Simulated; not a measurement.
Reactions of FH$_{5}$N$_{2}$OTi (`[NH2][Ti]([NH2])([OH])[F]`).

Gas-phase electronic energies from the program, PBE0-D4/def2-TZVP geometries. CBS: MP2 limit from def2 TZ/QZ plus the TZ coupled-cluster correction, frozen cores. This one scheme is used for every species. DFT in def2-TZVPP. For Ti outer-core shells are correlated without core-valence functions, which leaves a few kJ/mol of doubt a bond. Scalar relativity is left out up to krypton. Each species was taken in one conformer, which may not be the lowest.

| reaction | CCSD(T)/def2-SVP (eV) | RPA@PBE/def2-TZVPP (eV) | PBE-D4 (eV) |
| --- | --- | --- | --- |
| `[NH2][Ti]([NH2])([OH])[F]` + H–F → `[NH2][Ti]([OH])([F])[F]` + NH₃ | -1.24 | -1.04 | -1.12 |
| `[NH2][Ti]([NH2])([OH])[F]` + H–F → `[NH2][Ti]([NH2])([F])[F]` + H₂O | -0.53 | -0.47 | -0.53 |
| `[NH2][Ti]([NH2])([OH])[F]` + NH₃ → `[NH2][Ti]([NH2])([NH2])[OH]` + H–F | 1.34 | 1.15 | 1.23 |
| `[NH2][Ti]([NH2])([OH])[F]` + H₂O → `[NH2][Ti]([NH2])([OH])[OH]` + H–F | 0.61 | 0.54 | 0.59 |
| `[NH2][Ti]([NH2])([OH])[F]` + CH₄ → `[CH3][Ti]([NH2])([OH])[F]` + NH₃ | 1.09 | 0.99 | 1.02 |
| `[NH2][Ti]([NH2])([OH])[F]` + NH₃ → `[NH2][Ti]([NH2])([NH2])[F]` + H₂O | 0.71 | 0.59 | 0.61 |
| `[NH2][Ti]([NH2])([OH])[F]` + H₂O → `[NH2][Ti]([OH])([OH])[F]` + NH₃ | -0.68 | -0.54 | -0.57 |
| `[NH2][Ti]([NH2])([OH])[F]` + HCl → `[NH2][Ti]([NH2])([OH])[Cl]` + H–F | 0.29 | 0.19 | 0.18 |
| `[NH2][Ti]([NH2])([OH])[F]` + HCl → `[NH2][Ti]([OH])([F])[Cl]` + NH₃ | -0.96 | -0.88 | -0.97 |

Q: Give the CCSD(T)/CBS values in the same order. (Estimate.)

A: Computed: -0.99, -0.44, 1.08, 0.51, 0.95, 0.55, -0.52, 0.07, -0.93 eV.

Largest T1 diagnostic: 0.024, for `[NH2][Ti]([NH2])([OH])[Cl]`.

Wall-clock times of runs on species here (2 to 12 atoms): PBE-D4/def2-TZVPP single point (15 runs), 0.2 to 5 s each on 2 to 4 threads, plus one NVIDIA H100 GPU for one of the runs; CCSD(T)/def2-TZVPP single point (15 runs), 0.25 s to 7.9 min each on 2 to 4 threads, plus one NVIDIA H100 GPU for one of the runs. They ran on various AMD EPYC, Arm Neoverse and Intel Xeon processors (where recorded). Some hosts and some GPUs were shared, so the times are rough. The program was a development build.
